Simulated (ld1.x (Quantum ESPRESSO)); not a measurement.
Configuration tests for Zr (TM)

ld1.x (Quantum ESPRESSO) 7.5 input, shortened:

```
&input
   title='Zr', zed=40., rel=1, dft='PBE', iswitch=3,
   config='[Kr] 4d2 5s2 5p0'
 /
 &inputp
   pseudotype=2, tm=.true., lloc=2,
   nlcc=.false.
 /
3
5S  1  0   2.00   0.00  2.30  2.30  0.0
5P  2  1   0.00   0.00  3.90  3.90  0.0
4D  3  2   2.00   0.00  2.55  2.55  0.0
 &test
   configts(1)='4d2 5s2 5p0'
 /
```

Energies are relative to the spin-unpolarised reference configuration 4d2 5s2 5p0; without spin polarisation the order of configurations can differ from experiment. Not all tests gave a result: 2 of 7 tests not solved or not reliable. Left out of the table: 4d2 5s0 5p1 (solver errors, printed error -300 meV); 4d1 5s2 5p1 (solver errors, printed error -2.2 eV).

```
valence configuration  charge  ΔE all-electron (eV)  error AE − PS (meV)
          4d2 5s1 5p0      +1                 7.137                  +14
          4d2 5s0 5p0      +2                20.077                 +181
          4d1 5s0 5p0      +3                42.704                 +321
      4d2.5 5s1.5 5p0       0                 0.514                 +8.6
          4d1 5s2 5p0      +1                 7.664                  +42
```

Note: ghost states, extra bound levels that the all-electron valence spectrum of the same l lacks: s at -32.8 eV, p at -8.9 eV. A true bound ghost makes a file unfit for plane-wave use.

The calculation behind this took 1.7 s of wall time on one thread (processor not recorded).
